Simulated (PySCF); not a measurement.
This PySCF input asks for the NMR shieldings of `C[SiH](C)[SiH2][GeH2][NH2]`, C₂H₁₃GeNSi₂; the geometry comes from GFN2-xTB.

```python
import basis_set_exchange as bse
import numpy as np
from pyscf import gto, dft
from pyscf.prop import nmr

atoms = """
C    -1.903945    1.459561    0.873015
Si   -1.525230   -0.405868    0.794489
C    -2.152213   -1.055975   -0.882824
Si    0.770635   -0.739987    0.948527
Ge    1.940788    0.361787   -0.786129
N     3.764827    0.229240   -0.855175
H    -1.598763    1.885456    1.824311
H    -1.371621    1.994269    0.089621
H    -2.963362    1.665383    0.748084
H    -2.288319   -1.076851    1.864323
H    -1.993417   -2.126317   -0.975881
H    -1.625721   -0.574331   -1.703716
H    -3.213774   -0.869935   -1.020153
H     1.338305   -0.275082    2.225952
H     1.152642   -2.162061    0.903530
H     1.739874    1.864329   -0.822079
H     1.547604   -0.075818   -2.183714
H     4.251805    0.619562   -0.059166
H     4.120083   -0.708111   -0.990476
"""
names = dict.fromkeys(["C", "Si", "Ge", "N", "H"], "pcSseg-1")
basis = {el: gto.basis.parse(bse.get_basis(n, elements=[el], fmt="nwchem")) for el, n in names.items()}
mol = gto.M(atom=atoms, basis=basis, charge=0, verbose=0)
mf = dft.RKS(mol, xc="PBE0")
mf.grids.level = 2
mf.grids.alignment = dft.numint.BLKSIZE   # the property module wants whole blocks of grid points
mf.conv_tol = 1e-9
mf.kernel()

calc = nmr.RKS(mf)   # GIAO
C = mf.mo_coeff
Co = C[:, mf.mo_occ > 0]
resp = mf.gen_response(singlet=True, hermi=2)
def vind(x):   # induced exchange potential for any number of trial vectors
    d = np.einsum("pi,xij,qj->xpq", C, 2 * x.reshape(-1, C.shape[1], Co.shape[1]), Co, optimize=True)
    return np.einsum("xpq,pi,qj->xij", resp(d - d.transpose(0, 2, 1)), C, Co, optimize=True).ravel()
mo1, _ = nmr.rhf.solve_mo1(calc, with_cphf=vind)
sigma = calc.kernel(mo1)
for i, s in enumerate(sigma):   # ppm
    w = np.linalg.eigvalsh((s + s.T) / 2)
    print("%2d %-2s iso %8.1f  s11 %8.1f  s22 %8.1f  s33 %8.1f" % (i, mol.atom_pure_symbol(i), w.mean(), *w))
```

Task: Give the expected output.

Result: 
```
 0 C  iso    190.1  s11    185.6  s22    190.7  s33    194.1
 1 Si iso    393.7  s11    363.5  s22    399.9  s33    417.8
 2 C  iso    190.1  s11    185.5  s22    190.7  s33    194.1
 3 Si iso    467.9  s11    456.5  s22    459.5  s33    487.8
 4 Ge iso   1465.8  s11   1269.2  s22   1456.8  s33   1671.4
 5 N  iso    273.4  s11    238.9  s22    256.0  s33    325.3
 6 H  iso     31.6  s11     26.8  s22     28.9  s33     39.0
 7 H  iso     31.6  s11     26.7  s22     30.8  s33     37.4
 8 H  iso     31.4  s11     26.5  s22     28.3  s33     39.4
 9 H  iso     27.3  s11     24.4  s22     24.5  s33     32.9
10 H  iso     31.6  s11     26.8  s22     28.9  s33     39.0
11 H  iso     31.6  s11     26.7  s22     30.8  s33     37.4
12 H  iso     31.4  s11     26.5  s22     28.3  s33     39.4
13 H  iso     28.4  s11     24.7  s22     26.2  s33     34.3
14 H  iso     28.4  s11     24.7  s22     26.2  s33     34.3
15 H  iso     26.9  s11     19.2  s22     24.3  s33     37.3
16 H  iso     26.9  s11     19.2  s22     24.3  s33     37.3
17 H  iso     32.4  s11     23.7  s22     28.7  s33     44.8
18 H  iso     32.4  s11     23.7  s22     28.7  s33     44.9
```

These numbers come from an equivalent density-fitted implementation of the same equations, which agrees with the script to about 0.01 ppm for H and up to a few tenths of a ppm for heavy atoms, so last digits may differ.

Relativistic effects, spin–orbit coupling among them, are left out; they matter for Ge and for the light atoms bonded to it.

Size and cost of the density-fitted run: 205 basis functions, 91 s wall time on 1 thread of an Arm Neoverse N1, shared host; peak memory 1 GiB.
